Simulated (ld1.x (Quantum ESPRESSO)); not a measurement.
# Building the TM potential for osmium (Os) (PBE, scalar-relativistic).

osmium (Os), norm-conserving Troullier–Martins (Kleinman–Bylander form), made with ld1.x (Quantum ESPRESSO) 7.5 (PBE, scalar-relativistic). Core [Kr] 4d10, reference 4f13.5 5s2 5p6 5d6.5 6s2 6p0. Waves: 5s (bound): rc 1.10 bohr; 5p (bound): rc 1.40 bohr; 5d (bound): rc 1.40 bohr; 4f (bound): rc 1.05 bohr. Local part: all-electron potential smoothed inside 1.15 bohr (lloc = -1). Core correction: none.

Occupied shells without a wave of their own: 6s. They enter only through the test configuration that unscreens the potential.

(1) Does the generator finish with these settings?

## Answers

(1) No. ld1.x (Quantum ESPRESSO) 7.5 stopped with "run_pseudo: Errors in PS-KS equation": the pseudo-atom solver did not find the valence states with the expected number of nodes, which is the usual sign of a ghost state. Before that it printed "Warning: n=2, l=0 expected 1 nodes, found 2".

The run behind this lasted 1.7 s of wall time on one thread (processor not recorded).
